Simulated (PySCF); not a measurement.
ClGa, neutral, multiplicity 1. Atoms are numbered in the order given.

```xyz
2

Ga     0.0000     0.0000    -0.7916
Cl     0.0000     0.0000     1.4434
```
Charge 0, spin multiplicity 1.

Geometry: PBE-D3(BJ)/def2-TZVP.

These are PBE/def2-TZVPD (PySCF) values and carry that method's errors.

Mulliken values depend strongly on the basis, most of all with diffuse functions as here. ESP charges are fitted to the potential on shells at 1.4 to 2.0 van der Waals radii. Atomic charges (e):

```tsv
atom	meta-Löwdin	IAO	Mulliken	ESP fit
Ga1	0.31	0.33	0.31	0.25
Cl2	-0.31	-0.33	-0.31	-0.25
```
